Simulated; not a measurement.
Reaction (SMILES): C[C-](C)C -> CC[CH-]C
Geometries: B3LYP-D3(BJ)/def2-TZVP minima from the program (def2-SVP for the largest species), a single conformer each.

Quantity: isomerisation energy (enthalpy at 298 K, with B3LYP-D3(BJ) rigid-rotor harmonic-oscillator terms), in kcal/mol. Cores are frozen in MP2, double hybrids, RPA and coupled cluster. Open shells: UHF or UKS. Spin-orbit coupling is left out. No relativistic terms. Only the aug- sets hold the full diffuse shells that anions need, so the other rows hang on the basis. 

```tsv
level	program	isomerisation energy (kcal/mol)
RI-HF/aug-cc-pVTZ	unnamed code	2.5
BHLYP-D4/def2-TZVPD	unnamed code + dftd4	?
HSE06/def2-TZVPD	unnamed code	5.0
RPA@PBE/cc-pVTZ	unnamed code	5.1
MP2/6-31G	unnamed code	?
SCS-MP2/6-31G*	unnamed code	5.1
```

### Question
Complete the blanks.

### Answer

- BHLYP-D4/def2-TZVPD, isomerisation energy (kcal/mol): 4.6
- MP2/6-31G, isomerisation energy (kcal/mol): 5.3

The program is a first-principles code.
